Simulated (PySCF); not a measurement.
**Ionisation energy of Db⁷⁹⁺ by level of theory**

Db⁷⁹⁺ [Ar] 3d8 (3F) → Db⁸⁰⁺ [Ar] 3d7 (4F), as a difference of total energies. Computed with PySCF 2.14 in an uncontracted even-tempered set (16 s from 29 bohr⁻², ratio 2.5; 13 p from 37 bohr⁻², ratio 2.5; 7 d from 37 bohr⁻², ratio 2.5; 4 f from 140 bohr⁻², ratio 2.7; 3 g from 210 bohr⁻², ratio 2.7), with scalar relativity by spin-free X2C-1e. Correlated levels: outer shells: [Ne] frozen; virtual orbitals above 40 to 60 times the deepest correlated orbital energy dropped. The calculations carry no spin-orbit coupling.

```
                method  ionisation energy (eV)
                   UHF                 10969.0
                   LDA                 10966.6
                   PBE                 10967.4
                  PBE0                 10968.4
                r2SCAN                 10971.0
                 B97-3                 10968.8
                 M06-L                 10974.0
    MP2 (outer shells)                 10970.6
SCS-MP2 (outer shells)                 10970.5
```

Spin-orbit coupling is strong in these open shells (close to jj coupling). The scalar numbers leave it out and a first-order estimate fails, so it can dominate the gap to the real levels.

Breit and QED terms and the two-electron picture change are absent.

For comparison: 10820 ± 140 eV (theoretical estimate listed by NIST; NIST Atomic Spectra Database, ionization energies).
